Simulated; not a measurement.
Coulomb parameter of the 5f shell of the americium ion Am+ in the model configuration [Rn] 5f6 7s1 7p1, as a second difference U = [E(n + 0.5) + E(n - 0.5) - 2 E(n)] / (0.5)^2 with all orbitals relaxed. "Bare": the charge of the atom changes with n. "Screened": the 7p shell takes up the change at fixed total charge, which measures U(5f,5f) + U(7p,7p) - 2 U(5f,7p). All-electron calculation, Dirac Kohn-Sham, PBE, spin-unpolarised, spherical densities, finite nucleus; open shells are shared between the two j in proportion to 2j + 1; Fermi nuclear charge, rms radius 5.9048 fm. Program: a radial shooting solver on a logarithmic mesh with Libxc functionals.

| case | configuration | E - E(n) (eV) |
|---|---|---|
| start | [Rn] 5f6 7s1 7p1 | 0.000 |
| bare +0.5 | [Rn] 5f6.5 7s1 7p1 | -5.980 |
| bare -0.5 | [Rn] 5f5.5 7s1 7p1 | 9.031 |
| screened +0.5 | [Rn] 5f6.5 7s1 7p0.5 | -3.501 |
| screened -0.5 | [Rn] 5f5.5 7s1 7p1.5 | 4.790 |

U(bare) = 12.201 eV, U(screened by 7p) = 5.157 eV, against the Slater integral F0(5f,5f) = 19.414 eV with frozen orbitals.

Time and hardware: 5 timed runs behind this needed 0.31 to 0.32 s of wall time each (median 0.31 s), on one thread (processor not recorded).
